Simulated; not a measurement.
Values are calculated unless marked as measured or tabulated.
Species: Ag26+. Configuration: [Ar] 3d3.

Level of theory: Dirac Kohn-Sham, B86b exchange with PBE correlation, spin-unpolarised, spherical densities, finite nucleus; open shells fill j = l - 1/2 first; Fermi nuclear charge, rms radius 4.5454 fm (a radial shooting solver on a logarithmic mesh with Libxc functionals).

Energy parts (hartree):
total: -4890.09161
kinetic: 5138.48453
electron-nucleus: -10954.98447
Hartree: 1038.59497
exchange-correlation: -112.18663

Orbitals (lengths in bohr, moments of r in powers of bohr; r(max) is where P^2 peaks):
orbital  occ.  eigenvalue (hartree)   r(max)      <r^4>     <r^2>
1s1/2       2             -971.7842  0.02015  4.451e-06  0.001308
2s1/2       2             -177.6929   0.1138  0.0007629   0.02110
2p1/2       2             -168.2771  0.08800  0.0004950   0.01576
2p3/2       4             -161.7695  0.09221  0.0005685   0.01704
3s1/2       2             -60.12083   0.3187    0.02648    0.1337
3p1/2       2             -56.55886   0.3031    0.02441    0.1258
3p3/2       4             -55.16347   0.3115    0.02680    0.1321
3d3/2       3             -49.40411   0.2499    0.01903    0.1054
3d5/2       0             -49.09565   0.2522    0.01958    0.1071

The highest occupied level is 3d3/2 at -1344.4 eV. Summed over all electrons, <r^2> = 1.508 bohr^2, which gives a Langevin (diamagnetic) susceptibility term of -1.19 x 10^-6 cm^3/mol. The density falls to 0.001 e/bohr^3 at r = 1.00 bohr. The electron density at the nucleus is 1.459e+05 e/bohr^3.

Cost: the run behind this needed 0.09 s of wall time on one thread (processor not recorded).
